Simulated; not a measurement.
Task: Neutral francium, configuration [Rn] 5f1 (not the ground configuration). Calculated with a radial shooting solver on a logarithmic mesh with Libxc functionals: Dirac Kohn-Sham, PBEsol, spin-unpolarised, spherical densities, finite nucleus; open shells fill j = l - 1/2 first; Fermi nuclear charge, rms radius 5.6951 fm. Some entries of the table are withheld. Estimate them.

| orbital | occ. | eigenvalue (eV) | <r> (bohr) | <1/r> (bohr^-1) |
|---|---|---|---|---|
| 1s1/2 | 2 | -101071.0 | 0.01481 | 111.2 |
| 2s1/2 | 2 | -18476.14 | 0.06150 | 27.81 |
| 2p1/2 | 2 | -17796.65 | 0.05012 | 27.78 |
| 2p3/2 | 4 | -14889.43 | 0.05967 | 21.36 |
| 3s1/2 | 2 | -4559.157 | 0.1599 | 10.17 |
| 3p1/2 | 2 | -4247.863 | 0.1506 | 10.09 |
| 3p3/2 | 4 | -3588.278 | 0.1679 | 8.396 |
| 3d3/2 | 4 | -3080.080 | 0.1453 | 8.299 |
| 3d5/2 | 6 | -2942.564 | 0.1505 | 7.940 |
| 4s1/2 | 2 | -1104.933 | 0.3502 | 4.344 |
| 4p1/2 | 2 | -966.7144 | (1) | 4.237 |
| 4p3/2 | 4 | -799.7609 | (2) | 3.653 |
| 4d3/2 | 4 | -575.3813 | 0.3851 | 3.466 |
| 4d5/2 | 6 | -544.3093 | 0.3961 | 3.340 |
| 4f5/2 | 6 | (3) | (4) | 3.043 |
| 4f7/2 | 8 | (5) | (6) | 2.996 |
| 5s1/2 | 2 | -224.0524 | (7) | 1.875 |
| 5p1/2 | 2 | -173.1786 | 0.7891 | 1.760 |
| 5p3/2 | 4 | -137.3156 | 0.8720 | 1.546 |
| 5d3/2 | 4 | -63.7607 | 1.017 | 1.301 |
| 5d5/2 | 6 | -58.7868 | 1.050 | 1.254 |
| 6s1/2 | 2 | -31.8178 | 1.764 | 0.7428 |
| 6p1/2 | 2 | -19.1083 | (8) | 0.6346 |
| 6p3/2 | 4 | -14.4673 | (9) | 0.5498 |
| 5f5/2 | 1 | -0.4263 | 17.34 | 0.06411 |
| 5f7/2 | 0 | -0.4262 | 17.34 | 0.06406 |

Result: 
(1) 4p1/2 <r> (bohr): 0.3496
(2) 4p3/2 <r> (bohr): 0.3851
(3) 4f5/2 eigenvalue (eV): -250.8797
(4) 4f5/2 <r> (bohr): 0.3945
(5) 4f7/2 eigenvalue (eV): -243.2594
(6) 4f7/2 <r> (bohr): 0.4002
(7) 5s1/2 <r> (bohr): 0.7507
(8) 6p1/2 <r> (bohr): 2.042
(9) 6p3/2 <r> (bohr): 2.320

Timing: the run behind this needed 0.29 s (wall time) on one thread (processor not recorded).
